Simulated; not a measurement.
Species: Ds. Configuration: [Hg] 5f14 6p5.5 6d9 7s1 7d0.5 (fractional occupations, a model configuration).

Calculated with a radial shooting solver on a logarithmic mesh with Libxc functionals: Dirac Kohn-Sham, PBE, spin-unpolarised, spherical densities, point nucleus; open shells fill j = l - 1/2 first.

Energy parts (eV):
| part | energy |
|---|---|
| total | -1229785.53 |
| kinetic | 1757361.76 |
| electron-nucleus | -3408971.91 |
| Hartree | 440326.75 |
| exchange-correlation | -18502.13 |

Orbitals (lengths in bohr, moments of r in powers of bohr; r(max) is where P^2 peaks; r(90%) holds 90 % of the orbital's charge):
orbital	occ.	eigenvalue (eV)	r(90%)	r(max)
1s1/2	2	-183493.5	0.0192	0.005465
2s1/2	2	-36956.17	0.0669	0.03564
2p1/2	2	-35767.39	0.0568	0.02363
2p3/2	4	-25934.04	0.0743	0.03534
3s1/2	2	-9839.476	0.163	0.1025
3p1/2	2	-9314.042	0.156	0.09374
3p3/2	4	-6945.201	0.188	0.1165
3d3/2	4	-6203.591	0.167	0.08818
3d5/2	6	-5791.992	0.175	0.09376
4s1/2	2	-2777.044	0.338	0.2273
4p1/2	2	-2531.689	0.337	0.2223
4p3/2	4	-1861.994	0.397	0.2641
4d3/2	4	-1503.510	0.394	0.2501
4d5/2	6	-1393.935	0.409	0.2609
4f5/2	6	-922.8977	0.393	0.2139
4f7/2	8	-890.9216	0.400	0.2185
5s1/2	2	-704.6713	0.660	0.4544
5p1/2	2	-598.4949	0.679	0.4605
5p3/2	4	-410.0386	0.799	0.5398
5d3/2	4	-261.9726	0.865	0.5599
5d5/2	6	-235.1824	0.903	0.5825
6s1/2	2	-123.0073	1.37	0.9102
6p1/2	2	-86.5637	1.49	0.9629
5f5/2	6	-62.5736	1.13	0.6349
5f7/2	8	-57.2145	1.16	0.6479
6p3/2	3.5	-49.6202	1.86	1.163
7s1/2	1	-11.2938	3.72	2.176
6d3/2	4	-11.1271	2.72	1.433
6d5/2	5	-8.5632	2.99	1.527
7p1/2	0	-4.8481	4.98	2.647
7p3/2	0	-2.4792	7.11	3.608
7d3/2	0.5	-0.4443	22.0	14.67
7d5/2	0	-0.4392	22.1	14.80

The highest occupied level is 7d3/2 at -0.444 eV. The configuration is held as typed, so some empty levels lie below it. The density falls to 0.001 e/bohr^3 at r = 4.27 bohr. Summed over all electrons, <r^2> = 204.4 bohr^2, which gives a Langevin (diamagnetic) susceptibility term of -162 x 10^-6 cm^3/mol.

Timing: the calculation behind this needed 0.34 s of wall time on one thread (processor not recorded).
